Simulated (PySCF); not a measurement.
**Frontier orbitals and the lowest excitations**

Species: AlMe2(S2COMe), C4H9AlOS2.
Z-matrix (Å and degrees, PBE0-D3(BJ)/def2-SVP geometry), rows numbered from 1:
```
Al
C   1  1.9561
H   2  1.1014  1  112.03
H   2  1.1032  1  111.31  3  -120.48
H   2  1.1033  1  111.16  3   120.43
C   1  1.9563  2  125.33  3   177.46
H   6  1.1016  1  111.89  2   177.63
H   6  1.1033  1  111.11  2    57.32
H   6  1.1032  1  111.51  2   -61.89
S   1  2.3745  2  111.84  3    36.64
C  10  1.7027  1   81.47  2  -107.14
O  11  1.3092 10  116.76  1  -179.94
C  12  1.4201 11  120.08 10   179.98
S  11  1.7063 10  120.93  1    -0.02
H  13  1.0959 12  105.81 11  -179.80
H  13  1.1002 12  110.44 11   -60.25
H  13  1.1003 12  110.44 11    60.66
```

The calculation used PySCF, TDDFT CAM-B3LYP/def2-SVPD, vertical, gas phase, core orbitals frozen in the response.

Kohn–Sham orbitals with the atoms that hold most of them (Löwdin shares over 4%, at most four atoms; ? is withheld):

```json
{"orbital": "LUMO+2", "ε (eV)": "0.94", "atoms": "S10 30%, S14 19%, Al1 11%, C13 11%"}
{"orbital": "LUMO+1", "ε (eV)": "0.57", "atoms": "Al1 39%, S14 17%, S10 8%, C11 5%"}
{"orbital": "LUMO", "ε (eV)": "?", "atoms": "?"}
{"orbital": "HOMO", "ε (eV)": "-8.57", "atoms": "S10 47%, S14 29%, C11 14%"}
{"orbital": "HOMO-1", "ε (eV)": "-8.80", "atoms": "?"}
{"orbital": "HOMO-2", "ε (eV)": "-9.13", "atoms": "S10 45%, S14 35%, Al1 9%"}
{"orbital": "HOMO-3", "ε (eV)": "-9.50", "atoms": "S14 19%, C2 17%, C6 16%, Al1 14%"}
```

Q: Give the leading atoms of the LUMO.

A: C11 (bonded to O and 2 S) 38%; S14 (bonded to Al and C) 22%; S10 (bonded to Al and C) 20%; O12 (bonded to 2 C) 15%. By element: sulfur 43%, carbon 38% or more, oxygen 15%.

Q: Give the leading atoms of the HOMO-1.

A: C6 (bonded to Al and 3 H) 25%; C2 (bonded to Al and 3 H) 25%; Al1 (bonded to 2 C and 2 S) 17%; S14 (bonded to Al and C) 9%. By element: carbon 50% or more, aluminium 17%, sulfur 9% or more.

Q: What is the LUMO energy, and the HOMO–LUMO gap?

A: ε(LUMO) = -0.79 eV; the gap is 7.78 eV (0.2860 hartree).

Q: How does S1 compare with the orbital gap of 7.78 eV?

A: S1 is at 4.50 eV (f = 0.0000), 3.29 eV below the gap, made of HOMO-2→LUMO (98%). Its leading pair isn't HOMO and LUMO; the energies of that pair differ by 8.34 eV. Without the coupling terms of the response equations the lowest excitation would equal the gap.

Q: One configuration dominates each of S1, S2 and S4. Which, and how do the shares of the two leading atoms of either orbital change from the occupied to the empty one?

A: 
- S1 (4.50 eV, f 0.0000), HOMO-2→LUMO (98%): S10 45% → 20%, S14 35% → 22%, C11 at most 4% → 38%
- S2 (4.73 eV, f 0.134), HOMO→LUMO (93%): S10 47% → 20%, S14 29% → 22%, C11 14% → 38%
- S4 (5.44 eV, f 0.078), HOMO-1→LUMO (94%): C6 25% → at most 6%, C2 25% → at most 6%, C11 at most 10% → 38%, S14 9% → 22%

Löwdin shares depend on the basis, the more so with diffuse functions.

One conformer stands for the species.

The TDDFT CAM-B3LYP/def2-SVPD run behind this (17 atoms in its input) took 79 s of wall time on one thread of Arm Neoverse V2, with a peak memory of 1.3 GiB. The host was shared with other jobs.
